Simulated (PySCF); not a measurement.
**BH2(OiPr) ([H]B([H])OC(C)C, C3H9BO)**

Cartesian coordinates in Å; atom numbers follow the order of the lines, from 1:
```xyz
14

B     0.6663    1.6730    1.3490
H     1.3376    1.8221    2.2985
H     0.0729    2.5713    0.8551
O     0.6185    0.4448    0.8723
C    -0.1325    0.0350   -0.2550
C    -1.2673   -0.8735    0.2152
C     0.8003   -0.6938   -1.2201
H    -0.5583    0.9196   -0.7539
H    -0.8581   -1.7308    0.7438
H    -1.8452   -1.2224   -0.6364
H    -1.9249   -0.3313    0.8910
H     1.6160   -0.0390   -1.5170
H     1.2202   -1.5716   -0.7354
H     0.2546   -1.0034   -2.1071
```

Method used: GIAO PBE/def2-SVP magnetisability, rotational g tensor and spin-rotation constants, non-relativistic, gas phase (PySCF). Geometry: GFN2-xTB.

(1) Give the nuclear spin-rotation constants along the inertial axes (H = +C I·J) beside the isotropic shieldings.

Answers

(1) Rotational constants 7.7449, 3.9085, 2.9332 GHz. A star marks the isotopologue with that one atom substituted, in its own axes.
| atom | isotope | Caa (kHz) | Cbb (kHz) | Ccc (kHz) | mean (kHz) | σ (ppm) |
| --- | --- | --- | --- | --- | --- | --- |
| B1 | 11B | 2.614 | 0.680 | 0.833 | 1.376 | 66.8 |
| H2 | 1H | 0.136 | -0.359 | -0.106 | -0.110 | 26.6 |
| H3 | 1H | -0.525 | -0.372 | 0.179 | -0.239 | 26.0 |
| H8 | 1H | -0.693 | -0.432 | 0.179 | -0.315 | 27.1 |
| H9 | 1H | -0.876 | -0.448 | 0.088 | -0.412 | 30.3 |
| H10 | 1H | -0.014 | -0.446 | -0.260 | -0.240 | 30.6 |
| H11 | 1H | -0.512 | -0.077 | -0.337 | -0.309 | 30.5 |
| H12 | 1H | -0.607 | -0.022 | -0.337 | -0.322 | 30.4 |
| H13 | 1H | -0.844 | -0.451 | 0.080 | -0.405 | 30.3 |
| H14 | 1H | -0.033 | -0.450 | -0.249 | -0.244 | 30.6 |
| O4 | 17O* | -3.034 | -0.249 | -0.980 | -1.421 | 75.2 |
| C5 | 13C* | 1.449 | 1.043 | 0.658 | 1.050 | 112.0 |
| C6 | 13C* | 1.105 | 0.496 | 0.478 | 0.693 | 165.3 |

For the geometry as given, no vibrational averaging.

Cost: the PySCF run behind this (14 atoms in its input) needed 15 s on one thread of Arm Neoverse V1, with a peak memory of 0.4 GiB. The host was shared, so the time is rough.
